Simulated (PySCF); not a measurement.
NICS in rings of unrelated molecules.

Definitions: NICS(0) = −σiso at the ring centroid; NICS(1) = −σiso and NICS(1)zz = −σzz at ±1 Å along the ring normal z. Level: GIAO PBE0/pcSseg-1 (PySCF, non-relativistic, gas phase) on the GFN2-xTB geometries, one conformer each. Atom numbers follow the mapped SMILES.

Problem. Order these rings by mean NICS(1)zz, lowest (most negative) first (ppm).
A. ring C2–C3–C4 in `[CH3:1][C@@H:2]1[CH2:3][C@:4]12[CH2:5][C@@H:6]2[S:7][SiH3:8]`
B. ring C6–C7–C8–C9–C10 in `[CH3:1][O:2]/[C:3]([SiH3:4])=[P:5]/[C:6]1=[CH:7][CH2:8][CH2:9][CH2:10]1`
C. ring C5–S6–N7–N8–C9 in `[F:1][c:2]1[cH:3][cH:4][c:5]2[s:6][n:7][n:8][c:9]2[cH:10]1`
D. ring C3–C4–P5–C6–O10 in `[CH3:1][CH2:2][c:3]1[cH:4][p:5][c:6]([N:7]([CH3:8])[CH3:9])[o:10]1`
E. ring C2–C3–C4–C5–Si6–C7 in `[CH3:1][C@@H:2]1[CH2:3][CH2:4][CH2:5][SiH2:6][C@@H:7]1[CH3:8]`
F. ring C2–N3–N4–N5–C6–C7 in `[SiH3:1][c:2]1[n:3][n:4][n:5][cH:6][c:7]1[CH:8]1[CH2:9][CH2:10]1`
G. ring C5–N6–C7–C8–C9–P11 in `[CH3:1][O:2][C:3](=[O:4])[c:5]1[n:6][cH:7][cH:8][c:9]([SiH3:10])[p:11]1`

Solution. C (-29.8), F (-26.0), G (-24.4), A (-19.4), D (-17.6), B (-3.2), E (2.8).

```
                        SMILES                                                       ring  NICS(0)  NICS(1)  NICS(1)zz  HOMA  rms pucker (Å)  ring atoms with four or more neighbours
                Fc1ccc2snnc2c1  5-membered ring with 2 N and S; formal bonds all aromatic    -11.3    -12.7      -29.8     –            0.00                                        0
           [SiH3]c1nnncc1C1CC1        6-membered ring with 3 N; formal bonds all aromatic     -3.4    -11.0      -26.0  0.97            0.00                                        0
       COC(=O)c1nccc([SiH3])p1    6-membered ring with N and P; formal bonds all aromatic     -5.7    -10.3      -24.4  0.84            0.00                                        0
C[C@@H]1C[C@]12C[C@@H]2S[SiH3]             3-membered carbocycle; formal bonds all single    -40.4     -6.9      -19.4     –            0.00                                        3
              CCc1cpc(N(C)C)o1    5-membered ring with O and P; formal bonds all aromatic     -9.5     -8.4      -17.6  0.28            0.00                                        0
       CO/C([SiH3])=P/C1=CCCC1     5-membered carbocycle; formal bonds 1 double, 4 single     -2.0     -2.9       -3.2     –            0.09                                        3
     C[C@@H]1CCC[SiH2][C@@H]1C           6-membered ring with Si; formal bonds all single     -2.5     -2.3        2.8     –            0.24                                        6
```

NICS(0) gives another order. The isotropic NICS(1) gives another order. HOMA uses Krygowski's 1993 parameters; it is left out where a ring has a four-coordinate atom, a triple bond, no multiple bond or a kind of bond without parameters. NICS(1) and NICS(1)zz are means over the two faces.

Run times: 7 timed runs behind this (PBE0/pcSseg-1 NMR shielding; inputs of 13 to 24 atoms) took 72 s to 3 min of wall time each (median 1.7 min), on one thread of Arm Neoverse N1 (where recorded). Some hosts were shared with other jobs.
